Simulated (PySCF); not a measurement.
Unrelated species, one level of theory. Computed with TDDFT B3LYP/def2-SVPD, vertical, gas phase, core orbitals frozen in the response in PySCF. Geometries: PBE0-D3(BJ)/def2-SVP; one conformer of each isolated species. Triplets are in the Tamm–Dancoff approximation. Relativistic effects are left out although some hold elements past zinc.

Task: Rank by computed lowest singlet excitation energy, highest first.
A. `C[O][Ga]([O]C)[O]C`
B. `[SiH3][GeH3]`
C. `S([SiH2]/C=C(/C#N)[SiH3])C`
D. `[Si]([SiH3])(CCl)(P)[SiH3]`

Result: B (7.11 eV), D (5.64 eV), A (5.31 eV), C (3.85 eV).

```json
{"SMILES": "[SiH3][GeH3]", "S1 (eV)": "7.11", "gap (eV)": "7.87", "f (S1)": "0.100", "HOMO (eV)": "-8.09", "first f ≥ 0.01 (nm)": "174", "T1 (eV)": "6.48", "S1 mainly": "H→L (79%)"}
{"SMILES": "[SiH3][Si]([SiH3])(P)CCl", "S1 (eV)": "5.64", "gap (eV)": "6.51", "f (S1)": "0.009", "HOMO (eV)": "-7.23", "first f ≥ 0.01 (nm)": "210", "T1 (eV)": "5.08", "S1 mainly": "H→L (65%)"}
{"SMILES": "C[O][Ga]([O]C)[O]C", "S1 (eV)": "5.31", "gap (eV)": "6.45", "f (S1)": "0.000", "HOMO (eV)": "-7.66", "first f ≥ 0.01 (nm)": "212", "T1 (eV)": "5.04", "S1 mainly": "H-1/H→L (98%)"}
{"SMILES": "CS[SiH2]/C=C(\\[SiH3])C#N", "S1 (eV)": "3.85", "gap (eV)": "4.53", "f (S1)": "0.020", "HOMO (eV)": "-7.04", "first f ≥ 0.01 (nm)": "322", "T1 (eV)": "–", "S1 mainly": "H→L (100%)"}
```

H and L stand for HOMO and LUMO; a dash means that no computed state gives the value. A slash joins orbitals within 0.01 eV of each other, whose weights are summed (≥ marks a lower bound).

- `[SiH3][GeH3]`: Löwdin shares by element: HOMO germanium 36%, silicon 34%, hydrogen 11% or more (atoms not listed hold the other 20%); LUMO germanium 39%, hydrogen 19% or more, silicon 18% (atoms not listed hold the other 24%).
- `[SiH3][Si]([SiH3])(P)CCl`: Löwdin shares by element: HOMO phosphorus 50%, silicon 30% or more, hydrogen 5% or more; LUMO silicon 42%, phosphorus 12% (atoms not listed hold the other 46%).
- `C[O][Ga]([O]C)[O]C`: Löwdin shares by element: HOMO (one of a set within 0.03 eV) oxygen 66%, carbon 10% or more (atoms not listed hold the other 24%); LUMO gallium 46%, oxygen 36% (atoms not listed hold the other 18%).
- `CS[SiH2]/C=C(\[SiH3])C#N`: Löwdin shares by element: HOMO sulfur 70%, carbon 10% or more, silicon 10% or more; LUMO carbon 66% or more, nitrogen 11% (atoms not listed hold the other 23%).

Run times: 4 timed runs behind this (TDDFT B3LYP/def2-SVPD; inputs of 8 to 17 atoms) took 59 s to 4.3 min of wall time each, on one thread (processor not recorded).
